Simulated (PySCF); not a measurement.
C2H9FGeOSi

C2H9FGeOSi is a small molecule, neutral, singlet. The structure, one conformer, was relaxed in the gas phase by PBE0-D3(BJ)/def2-SVP. No frequency run checks that it is a minimum.

SMILES: CO[Si](C)(F)[GeH3]

| atom | x (Å) | y (Å) | z (Å) |
| --- | --- | --- | --- |
| Si1 | -0.143 | -0.330 | -0.331 |
| C2 | 1.695 | -0.232 | -0.614 |
| Ge3 | -1.476 | 0.938 | -1.824 |
| O4 | -0.577 | 0.177 | 1.184 |
| C5 | -0.071 | -0.331 | 2.391 |
| F6 | -0.544 | -1.909 | -0.470 |
| H7 | 2.232 | -0.913 | 0.065 |
| H8 | 1.945 | -0.518 | -1.647 |
| H9 | 2.062 | 0.792 | -0.441 |
| H10 | -2.970 | 0.643 | -1.614 |
| H11 | -1.114 | 0.607 | -3.285 |
| H12 | -1.236 | 2.444 | -1.607 |
| H13 | 0.996 | -0.081 | 2.526 |
| H14 | -0.633 | 0.116 | 3.224 |
| H15 | -0.182 | -1.428 | 2.453 |

Shieldings: GIAO PBE0/pcSseg-1. Shifts are against computed references at the same level: C TMS (σ 184.4 ppm), H TMS (σ 31.27 ppm), Si TMS (σ 352.0 ppm). Core levels by delta-SCF with SCAN, pcX-2 on the ionised atom and pcseg-1 elsewhere, spin-free X2C (2p3/2 is the spin-free 2p value less a third of a first-order spin-orbit splitting); from the vacuum level, for chosen atoms.

Task: Give the NMR and core-level values of the distinct atoms.

Result: 
| atoms | bonded to | σ (ppm) | δ (ppm) | core level (eV) |
| --- | --- | --- | --- | --- |
| Si1 | 1 C + 1 F + 1 Ge + 1 O | 326.7 | 25.3 | 2p3/2 107.70 |
| C2 | 1 Si + 3 H | 183.6 | 0.8 | 1s 290.46 |
| Ge3 | 1 Si + 3 H | 1694.5 | - | - |
| O4 | 1 C + 1 Si | 284.8 | - | 1s 538.14 |
| C5 | 1 O + 3 H | 133.3 | 51.1 | 1s 292.49 |
| F6 | 1 Si | 323.4 | - | 1s 691.83 |
| H7 H8 H9 | 1 C | 30.88 | 0.39 | - |
| H10 H11 H12 | 1 Ge | 27.95 | 3.32 | - |
| H13 H14 H15 | 1 C | 27.57 | 3.70 | - |

Values are those of this one static structure, with the three H of a rotating XH3 group averaged; atoms that internal rotation interchanges would show their mean in an NMR spectrum.

Task: Which of C2, C5 holds its core electrons tightest, and by how much against the loosest?

Result: C5 (bonded to 1 O + 3 H), by 2.03 eV over C2 (bonded to 1 Si + 3 H).

Task: By CAM-B3LYP/def2-SVPD (TDDFT singlets, Tamm-Dancoff triplets, ionisation by delta-SCF), where does absorption start, and what does vertical ionisation take?

Result: The lowest singlet lies at 7.21 eV (f 0.022), the strongest of the first 6 at 7.32 eV (f 0.133), the lowest triplet at 6.45 eV; vertical ionisation takes 10.01 eV.

Shieldings and excitations lack spin-orbit coupling, which matters at and next to atoms heavier than Zn.

The 3 runs behind this took 4.9 min in all, one thread each of AMD EPYC 7R43 64-Core on a shared host, launched as `OMP_NUM_THREADS=1 python cluster_run.py task.json out`.
